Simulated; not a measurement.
Species: Ni, charge 0, triplet.

Total energies in def2-QZVPP, 10 correlated electrons, 9 frozen orbitals. Radicals and triplets start from unrestricted determinants; spin-orbit coupling is neglected. Cores are frozen in correlated methods (noble-gas shells, and filled d and f shells in the p block). No relativity. Open-shell metal atoms are single determinants, not pure terms. All rows use the 3d⁹4s¹ determinant, which isn't the lowest in HF: another triplet determinant has an HF energy of -1506.8806 Eh, but lies higher in CCSD(T), at -1507.2216 Eh.

| method | program | energy (Eh) | minus CCSDT(Q) (mEh) |
|---|---|---|---|
| HF | unnamed code | -1506.82941 | 393.97 |
| MP2 | unnamed code | -1507.24866 | -25.28 |
| CCSD | unnamed code | -1507.20562 | 17.75 |
| CCSD(T) | unnamed code | -1507.22447 | -1.09 |
| CCSDT(Q) | unnamed code | -1507.22337 | 0.00 |

The program is a quantum-chemistry and plane-wave code.
